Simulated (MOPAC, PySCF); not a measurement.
Isomers of C3H6S. All species are isolated molecules in the gas phase. One relaxed conformer stands for each flexible species; it need not be the lowest. Strings in code marks are SMILES.

Quantity: vertical ionisation energy (energy after one electron is removed minus that of the parent at the parent's geometry), in eV.

Level 1: PBE0-D3(BJ)/def2-TZVP (PySCF)
Level 2: PBE/6-31G* // PBE0-D3(BJ)/def2-TZVP (PySCF)
Level 3: minus the HOMO energy of PM3 // PBE0-D3(BJ)/def2-TZVP (MOPAC)
Level 4: minus the HOMO energy of SVWN5/6-31G* // PBE0-D3(BJ)/def2-TZVP (PySCF)

| species | level 1 | level 2 | level 3 | level 4 |
|---|---|---|---|---|
| `C=CCS` (C–C–C–S torsion -119°, C–C–S–H torsion 57°) | 9.02 | 8.71 | 9.30 | 5.53 |
| `CC(C)=S` | 8.44 | 8.35 | 9.02 | 4.92 |
| `C1CSC1` | 8.51 | 8.38 | 8.97 | 4.92 |
| `C/C=C/S` (C–C–S–H torsion 0°) | 8.30 | 8.08 | 8.89 | 5.02 |
| `SC1CC1` (H–S–C–C torsion 37°) | 8.71 | 8.47 | 9.23 | 5.17 |
